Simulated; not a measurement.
Np V, configuration [Rn] 5f3 (the NIST ground configuration).

Calculated with a radial shooting solver on a logarithmic mesh with Libxc functionals: scalar-relativistic Kohn-Sham, BLYP, spin-unpolarised, spherical densities, finite nucleus; Fermi nuclear charge, rms radius 5.7436 fm.

Energy parts (hartree):
part                       energy
total                 -28746.9460
kinetic                33915.7185
electron-nucleus      -72732.7091
Hartree                10550.9524
exchange-correlation    -480.9077

Orbitals (lengths in bohr, moments of r in powers of bohr; r(max) is where P^2 peaks; r(90%) holds 90 % of the orbital's charge):
| orbital | occ. | eigenvalue (hartree) | r(max) | r(90%) |
|---|---|---|---|---|
| 1s | 2 | -4375.873 | 0.007972 | 0.0249 |
| 2s | 2 | -822.8979 | 0.04752 | 0.0882 |
| 2p | 6 | -681.8650 | 0.04071 | 0.0862 |
| 3s | 2 | -209.6407 | 0.1346 | 0.214 |
| 3p | 6 | -170.5729 | 0.1375 | 0.224 |
| 3d | 10 | -137.1113 | 0.1125 | 0.211 |
| 4s | 2 | -54.86756 | 0.2994 | 0.450 |
| 4p | 6 | -42.10309 | 0.3205 | 0.490 |
| 4d | 10 | -29.41108 | 0.3234 | 0.520 |
| 4f | 14 | -16.02961 | 0.2803 | 0.537 |
| 5s | 2 | -13.39801 | 0.6204 | 0.920 |
| 5p | 6 | -9.41949 | 0.6895 | 1.04 |
| 5d | 10 | -5.26617 | 0.7776 | 1.25 |
| 6s | 2 | -3.18421 | 1.306 | 1.99 |
| 6p | 6 | -2.18002 | 1.544 | 2.42 |
| 5f | 3 | -1.51613 | 1.001 | 2.00 |

The highest occupied level is 5f at -41.256 eV. The density falls to 0.001 e/bohr^3 at r = 3.41 bohr.

Run on one thread of a shared host, so times are rough (Arm Neoverse V2): 0.17 s of CPU time, 0.17 s wall, 16 iterations on 2228 mesh points.
